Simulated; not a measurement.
Series AlMe2X: r2SCAN-D4/def2-TZVP single points on relaxed structures, gas phase. Core potentials for I, no spin–orbit coupling. Binding counts from free atoms in the multiplicity of their measured ground term, without zero-point energy. A dash marks a value that wasn't run or was left out as unsound. The structures are stationary points that may keep the symmetry of their start. Remarks come from the PBE and PBE0 runs and from stability tests at other levels; not every state was tested. HOMO above LUMO (over both spins in singlets and doublets, within one spin in higher multiplets; at PBE or PBE0), or a gap under 0.15 eV within one spin, warns that the state may not be the lowest or that an electron is smeared out.

```csv
species,atoms,state,geometry,HOMO (eV),LUMO (eV),gap (eV),vertical IE (eV),vertical triplet (eV),binding per atom (eV),point group (within 0.1 Å),remarks
AlMe2I (C2H6AlI),10,singlet,PBE-D4/def2-SVP,-6.48,-1.46,5.01,9.08,4.58,3.61,C2,–
AlMe2F (C2H6AlF),10,singlet,PBE-D4/def2-SVP,-6.93,-0.75,6.18,9.89,5.50,3.89,–,–
AlMe2Cl (C2H6AlCl),10,singlet,PBE-D4/def2-SVP,-6.92,-1.12,5.80,9.67,5.14,3.74,C2,–
AlMe2(CN) (C3H6AlN),11,singlet,PBE0-D4/def2-SVP,-7.39,-2.29,5.10,10.15,4.69,4.10,C2,gap within one spin near zero at PBE or PBE0 (triplet)
AlMe2(PH2) (C2H8AlP),12,singlet,r2SCAN-D4/def2-SVP,-6.00,-1.29,4.71,8.70,4.09,3.49,–,gap within one spin near zero at PBE or PBE0 (+1 doublet)
AlMe2(AsH2) (C2H8AlAs),12,singlet,PBE-D4/def2-SVP,-5.97,-1.37,4.60,8.61,4.03,3.42,–,–
AlMe2(SiH3) (C2H9AlSi),13,singlet,PBE0-D4/def2-SVP,-6.28,-1.89,4.39,8.89,3.56,3.46,–,–
AlMe2(OEt) (C4H11AlO),17,singlet,r2SCAN-D4/def2-SVP,-6.05,-0.37,5.68,–,5.07,3.96,–,–
AlMe2(NMe2) (C4H12AlN),18,singlet,PBE-D4/def2-SVP,-5.08,-0.39,4.70,–,4.41,3.86,–,"gap within one spin near zero at PBE or PBE0 (+1 doublet), gap within one spin near zero at PBE or PBE0 (triplet)"
AlMe2(OtBu) (C6H15AlO),23,singlet,r2SCAN-D4/def2-SVP,-6.05,-0.36,5.70,–,5.07,4.06,–,–
```

Estimate the rows for AlMe2H (C2H7Al) (singlet, r2SCAN-D4/def2-TZVP geometry); AlMe2Br (C2H6AlBr) (singlet, PBE0-D4/def2-SVP geometry); AlMe2(OH) (C2H7AlO) (singlet, PBE-D4/def2-SVP geometry); AlMe2(NH2) (C2H8AlN) (singlet, PBE-D4/def2-SVP geometry).


| species | atoms | state | geometry | HOMO (eV) | LUMO (eV) | gap (eV) | vertical IE (eV) | vertical triplet (eV) | binding per atom (eV) | point group (within 0.1 Å) | remarks |
| --- | --- | --- | --- | --- | --- | --- | --- | --- | --- | --- | --- |
| AlMe2H (C2H7Al) | 10 | singlet | r2SCAN-D4/def2-TZVP | -6.77 | -1.26 | 5.50 | – | 4.83 | 3.57 | C2 | gap within one spin near zero at PBE or PBE0 (+1 doublet), HOMO above LUMO (+1 doublet), gap within one spin near zero at PBE or PBE0 (triplet), HOMO above LUMO (triplet) |
| AlMe2Br (C2H6AlBr) | 10 | singlet | PBE0-D4/def2-SVP | -6.82 | -1.22 | 5.60 | 9.49 | 4.99 | 3.68 | C2 | – |
| AlMe2(OH) (C2H7AlO) | 11 | singlet | PBE-D4/def2-SVP | -6.32 | -0.29 | 6.02 | 9.16 | 5.30 | 3.83 | C2 | – |
| AlMe2(NH2) (C2H8AlN) | 12 | singlet | PBE-D4/def2-SVP | -6.05 | -0.05 | 5.99 | 9.09 | 5.41 | 3.72 | – | gap within one spin near zero at PBE or PBE0 (+1 doublet), gap within one spin near zero at PBE or PBE0 (triplet) |

The gap (eV) runs from 4.39 (AlMe2(SiH3)) to 6.18 (AlMe2F). The vertical IE (eV) runs from 8.61 (AlMe2(AsH2)) to 10.15 (AlMe2(CN)). The vertical triplet (eV) runs from 3.56 (AlMe2(SiH3)) to 5.50 (AlMe2F).

Wall time of the runs, where recorded: PBE0-D4/def2-TZVP single point (14 runs, 10 to 23 atoms), 1.1 to 6 s each on 2 to 4 threads; r2SCAN-D4/def2-TZVP relaxation (10 atoms), 5 s on 4 threads; r2SCAN-D4/def2-TZVP single point (38 runs, 10 to 23 atoms), 1.5 to 31 s each on 2 to 4 threads; PBE0-D4/def2-SVP relaxation (3 runs, 10 to 13 atoms), 6.5 to 8.5 s each on 4 threads; PBE-D4/def2-SVP relaxation (7 runs, 10 to 18 atoms), 4.2 to 21 s each on 2 to 4 threads; r2SCAN-D4/def2-SVP relaxation (3 runs, 12 to 23 atoms), 11 to 38 s each on 4 threads. They ran on various AMD EPYC, Arm Neoverse and Intel Xeon processors. Launch command of the longest: `dft run in.yaml --threads 4 --pin off --events-out ev --progress --plain --max-ram 3916MiB`. The times give a sense of scale, and aren't a controlled comparison. The hosts were shared, so the times are rough. The program was a development build.
